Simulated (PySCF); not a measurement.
Isomers of C3H10OSi4.

All values: PBE0/pcSseg-1 (PySCF) at GFN2-xTB geometries, gas phase, one conformer each.

(1) Rank by the highest IAO charge on any atom, lowest value first.
A. `[CH2:1]=[C:2]([CH:3]=[O:4])[SiH:5]1[SiH2:6][SiH2:7][SiH2:8]1` with C1–C2–C3–O4 180°, C1–C2–Si5–Si6 -132°
B. `[CH3:1][C:2]#[C:3][Si@H:4]1[SiH2:5][Si@@H:6]([OH:7])[SiH2:8]1` with Si5–Si6–O7–H 52°
C. `[CH2:1]=[CH:2][Si@H:3]1[SiH2:4][Si@H:5]([CH:6]=[O:7])[SiH2:8]1` with C1–C2–Si3–Si4 130°, Si4–Si5–C6–O7 -46°, C2–Si3–Si4–Si5 126°, Si3–Si4–Si5–C6 87°, Si4–Si5–Si8–Si3 11°, C2–Si3–Si8–Si5 -126°
D. `[O:1]=[CH:2][C:3]#[C:4][Si@H:5]([SiH3:6])[SiH2:7][SiH3:8]` with C4–Si5–Si7–Si8 12°
E. `[CH:1]#[C:2][Si@@H:3]1[SiH2:4][SiH2:5][Si@H:6]1[O:7][CH3:8]` with Si5–Si6–O7–C8 -71°, C2–Si3–Si4–Si5 -105°, Si3–Si4–Si5–Si6 -5°, Si4–Si5–Si6–O7 -95°, C2–Si3–Si6–Si5 106°
F. `[CH:1]#[C:2][Si@@H:3]1[SiH2:4][SiH2:5][CH2:6][Si@@H:7]1[OH:8]` with C6–Si7–O8–H -65°, C2–Si3–Si4–Si5 -111°, Si3–Si4–Si5–C6 17°, Si4–Si5–C6–Si7 -38°, Si5–C6–Si7–O8 165°

(2) Rank by LUMO energy, lowest first.
A. `[CH3:1][C:2]#[C:3][Si@H:4]1[SiH2:5][Si@H:6]([OH:7])[SiH2:8]1` with Si5–Si6–O7–H 77°
B. `[CH:1]#[C:2][Si@@H:3]1[SiH2:4][SiH2:5][CH2:6][Si@@H:7]1[OH:8]` with C6–Si7–O8–H -65°, C2–Si3–Si4–Si5 -111°, Si3–Si4–Si5–C6 17°, Si4–Si5–C6–Si7 -38°, Si5–C6–Si7–O8 165°
C. `[CH3:1][C:2]#[C:3][Si@H:4]1[SiH2:5][Si@@H:6]([OH:7])[SiH2:8]1` with Si5–Si6–O7–H 52°
D. `[CH2:1]=[C:2]([CH:3]=[O:4])[SiH:5]1[SiH2:6][SiH2:7][SiH2:8]1` with C1–C2–C3–O4 180°, C1–C2–Si5–Si6 -132°

(3) Rank by dipole moment, lowest first.
A. `[CH2:1]=[CH:2][Si@H:3]1[SiH2:4][Si@H:5]([CH:6]=[O:7])[SiH2:8]1` with C1–C2–Si3–Si4 130°, Si4–Si5–C6–O7 -46°, C2–Si3–Si4–Si5 126°, Si3–Si4–Si5–C6 87°, Si4–Si5–Si8–Si3 11°, C2–Si3–Si8–Si5 -126°
B. `[CH3:1][C:2]#[C:3][Si@H:4]1[SiH2:5][Si@H:6]([OH:7])[SiH2:8]1` with Si5–Si6–O7–H 77°
C. `[CH2:1]=[CH:2][Si:3]1([CH:4]=[O:5])[SiH2:6][SiH2:7][SiH2:8]1` with C1–C2–Si3–C4 177°, C2–Si3–C4–O5 180°
D. `[CH:1]#[C:2][Si@@:3]1([CH3:4])[SiH2:5][SiH2:6][Si@H:7]1[OH:8]` with Si6–Si7–O8–H 58°
E. `[CH2:1]=[C:2]([CH:3]=[O:4])[SiH:5]1[SiH2:6][SiH2:7][SiH2:8]1` with C1–C2–C3–O4 180°, C1–C2–Si5–Si6 -132°
F. `[O:1]=[CH:2][C:3]#[C:4][Si@H:5]([SiH3:6])[SiH2:7][SiH3:8]` with C4–Si5–Si7–Si8 12°

## Answers

(1) A (+0.310 e), D (+0.333 e), C (+0.375 e), E (+0.622 e), B (+0.638 e), F (+0.895 e).

(2) D (-2.36 eV), C (-1.83 eV), A (-1.64 eV), B (-1.31 eV).

(3) D (1.06 D), B (1.48 D), A (1.76 D), C (2.80 D), F (2.99 D), E (3.46 D).

All values together:

```json
{"SMILES": "C=C(C=O)[SiH]1[SiH2][SiH2][SiH2]1", "μ (D)": "3.46", "HOMO (eV)": "-7.29", "LUMO (eV)": "-2.36", "lowest IAO charge (e)": "-0.404 (O)", "highest IAO charge (e)": "+0.310 (Si)", "lowest Hirshfeld charge (e)": "-0.166 (O)", "highest Hirshfeld charge (e)": "+0.161 (Si)"}
{"SMILES": "C#C[Si@@H]1[SiH2][SiH2]C[Si@H]1O", "μ (D)": "1.81", "HOMO (eV)": "-7.33", "LUMO (eV)": "-1.20", "lowest IAO charge (e)": "-0.841 (C)", "highest IAO charge (e)": "+0.895 (Si)", "lowest Hirshfeld charge (e)": "-0.313 (O)", "highest Hirshfeld charge (e)": "+0.337 (Si)"}
{"SMILES": "C#C[Si@@]1(C)[SiH2][SiH2][Si@@H]1O", "μ (D)": "1.80", "HOMO (eV)": "-6.90", "LUMO (eV)": "-1.67", "lowest IAO charge (e)": "-0.792 (O)", "highest IAO charge (e)": "+0.624 (Si)", "lowest Hirshfeld charge (e)": "-0.313 (O)", "highest Hirshfeld charge (e)": "+0.252 (Si)"}
{"SMILES": "C#C[Si@H]1[SiH2][Si@H](OC)[SiH2]1", "μ (D)": "1.43", "HOMO (eV)": "-7.12", "LUMO (eV)": "-1.74", "lowest IAO charge (e)": "-0.633 (O)", "highest IAO charge (e)": "+0.614 (Si)", "lowest Hirshfeld charge (e)": "-0.230 (O)", "highest Hirshfeld charge (e)": "+0.251 (Si)"}
{"SMILES": "C#C[Si@@H]1[SiH2][SiH2]C[Si@@H]1O", "μ (D)": "1.61", "HOMO (eV)": "-7.33", "LUMO (eV)": "-1.31", "lowest IAO charge (e)": "-0.837 (C)", "highest IAO charge (e)": "+0.895 (Si)", "lowest Hirshfeld charge (e)": "-0.305 (O)", "highest Hirshfeld charge (e)": "+0.334 (Si)"}
{"SMILES": "C=C[Si@H]1[SiH2][Si@H](C=O)[SiH2]1", "μ (D)": "1.76", "HOMO (eV)": "-6.85", "LUMO (eV)": "-1.73", "lowest IAO charge (e)": "-0.402 (C)", "highest IAO charge (e)": "+0.375 (Si)", "lowest Hirshfeld charge (e)": "-0.205 (O)", "highest Hirshfeld charge (e)": "+0.194 (Si)"}
{"SMILES": "C#C[Si@@H]1[SiH2][SiH2][Si@H]1OC", "μ (D)": "1.42", "HOMO (eV)": "-7.11", "LUMO (eV)": "-1.72", "lowest IAO charge (e)": "-0.635 (O)", "highest IAO charge (e)": "+0.622 (Si)", "lowest Hirshfeld charge (e)": "-0.229 (O)", "highest Hirshfeld charge (e)": "+0.255 (Si)"}
{"SMILES": "CC#C[Si@H]1[SiH2][Si@H](O)[SiH2]1", "μ (D)": "1.48", "HOMO (eV)": "-6.88", "LUMO (eV)": "-1.64", "lowest IAO charge (e)": "-0.791 (O)", "highest IAO charge (e)": "+0.628 (Si)", "lowest Hirshfeld charge (e)": "-0.315 (O)", "highest Hirshfeld charge (e)": "+0.251 (Si)"}
{"SMILES": "C=C[Si]1(C=O)[SiH2][SiH2][SiH2]1", "μ (D)": "2.80", "HOMO (eV)": "-6.87", "LUMO (eV)": "-1.94", "lowest IAO charge (e)": "-0.404 (C)", "highest IAO charge (e)": "+0.430 (Si)", "lowest Hirshfeld charge (e)": "-0.214 (O)", "highest Hirshfeld charge (e)": "+0.194 (Si)"}
{"SMILES": "C#C[Si@@]1(C)[SiH2][SiH2][Si@H]1O", "μ (D)": "1.06", "HOMO (eV)": "-6.94", "LUMO (eV)": "-1.89", "lowest IAO charge (e)": "-0.778 (O)", "highest IAO charge (e)": "+0.633 (Si)", "lowest Hirshfeld charge (e)": "-0.308 (O)", "highest Hirshfeld charge (e)": "+0.254 (Si)"}
{"SMILES": "O=CC#C[Si@H]([SiH3])[SiH2][SiH3]", "μ (D)": "2.99", "HOMO (eV)": "-7.99", "LUMO (eV)": "-2.25", "lowest IAO charge (e)": "-0.364 (O)", "highest IAO charge (e)": "+0.333 (Si)", "lowest Hirshfeld charge (e)": "-0.213 (O)", "highest Hirshfeld charge (e)": "+0.230 (Si)"}
{"SMILES": "CC#C[Si@H]1[SiH2][Si@@H](O)[SiH2]1", "μ (D)": "2.26", "HOMO (eV)": "-6.90", "LUMO (eV)": "-1.83", "lowest IAO charge (e)": "-0.778 (O)", "highest IAO charge (e)": "+0.638 (Si)", "lowest Hirshfeld charge (e)": "-0.310 (O)", "highest Hirshfeld charge (e)": "+0.254 (Si)"}
```

Conformers: `[CH2:1]=[C:2]([CH:3]=[O:4])[SiH:5]1[SiH2:6][SiH2:7][SiH2:8]1` with C1–C2–C3–O4 180°, C1–C2–Si5–Si6 -132°; `[CH:1]#[C:2][Si@@H:3]1[SiH2:4][SiH2:5][CH2:6][Si@H:7]1[OH:8]` with C6–Si7–O8–H -58°, C2–Si3–Si4–Si5 -108°, Si3–Si4–Si5–C6 -25°, Si4–Si5–C6–Si7 37°, Si5–C6–Si7–O8 -143°; `[CH:1]#[C:2][Si@@:3]1([CH3:4])[SiH2:5][SiH2:6][Si@@H:7]1[OH:8]` with Si6–Si7–O8–H -173°; `[CH:1]#[C:2][Si@H:3]1[SiH2:4][Si@H:5]([O:6][CH3:7])[SiH2:8]1` with Si4–Si5–O6–C7 71°; `[CH:1]#[C:2][Si@@H:3]1[SiH2:4][SiH2:5][CH2:6][Si@@H:7]1[OH:8]` with C6–Si7–O8–H -65°, C2–Si3–Si4–Si5 -111°, Si3–Si4–Si5–C6 17°, Si4–Si5–C6–Si7 -38°, Si5–C6–Si7–O8 165°; `[CH2:1]=[CH:2][Si@H:3]1[SiH2:4][Si@H:5]([CH:6]=[O:7])[SiH2:8]1` with C1–C2–Si3–Si4 130°, Si4–Si5–C6–O7 -46°, C2–Si3–Si4–Si5 126°, Si3–Si4–Si5–C6 87°, Si4–Si5–Si8–Si3 11°, C2–Si3–Si8–Si5 -126°; `[CH:1]#[C:2][Si@@H:3]1[SiH2:4][SiH2:5][Si@H:6]1[O:7][CH3:8]` with Si5–Si6–O7–C8 -71°, C2–Si3–Si4–Si5 -105°, Si3–Si4–Si5–Si6 -5°, Si4–Si5–Si6–O7 -95°, C2–Si3–Si6–Si5 106°; `[CH3:1][C:2]#[C:3][Si@H:4]1[SiH2:5][Si@H:6]([OH:7])[SiH2:8]1` with Si5–Si6–O7–H 77°; `[CH2:1]=[CH:2][Si:3]1([CH:4]=[O:5])[SiH2:6][SiH2:7][SiH2:8]1` with C1–C2–Si3–C4 177°, C2–Si3–C4–O5 180°; `[CH:1]#[C:2][Si@@:3]1([CH3:4])[SiH2:5][SiH2:6][Si@H:7]1[OH:8]` with Si6–Si7–O8–H 58°; `[O:1]=[CH:2][C:3]#[C:4][Si@H:5]([SiH3:6])[SiH2:7][SiH3:8]` with C4–Si5–Si7–Si8 12°; `[CH3:1][C:2]#[C:3][Si@H:4]1[SiH2:5][Si@@H:6]([OH:7])[SiH2:8]1` with Si5–Si6–O7–H 52°.

Timing: 12 timed runs behind this (PBE0/pcSseg-1 NMR shielding; inputs of 18 atoms) needed 42 s to 2.8 min of wall time each (median 56 s), on one thread of various Intel Xeon processors. The hosts were shared with other jobs.
